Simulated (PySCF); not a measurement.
Ga(H)(Cl)2(OH2) (Cl2GaH3O), SMILES O.[Cl][GaH][Cl] (of its parts, which are bonded in the computed structure), neutral, multiplicity 1. Atoms are numbered in the order given.

```xyz
7

Ga     0.5888    -0.0457     0.0000
H      2.1088    -0.3502     0.0000
Cl    -0.4339     0.6066    -1.8294
Cl    -0.4339     0.6066     1.8294
O     -0.4442    -1.8982     0.0000
H     -1.0279    -1.8364     0.7778
H     -1.0279    -1.8364    -0.7778
```
Charge 0, spin multiplicity 1.

Geometry: B3LYP-D3(BJ)/def2-SVP. The structure was generated by enumeration; whether it is a known compound was not checked.

These are PBE/def2-TZVP in PySCF values and carry that method's errors.

Atomic charges (e):

```tsv
atom	meta-Löwdin	IAO	Mulliken	Löwdin
Ga1	0.50	0.62	0.46	-0.47
H2	-0.05	-0.12	-0.05	-0.08
Cl3	-0.33	-0.35	-0.31	0.11
Cl4	-0.33	-0.35	-0.31	0.11
O5	-0.54	-0.58	-0.47	-0.04
H6	0.37	0.39	0.35	0.19
H7	0.37	0.39	0.35	0.19
```
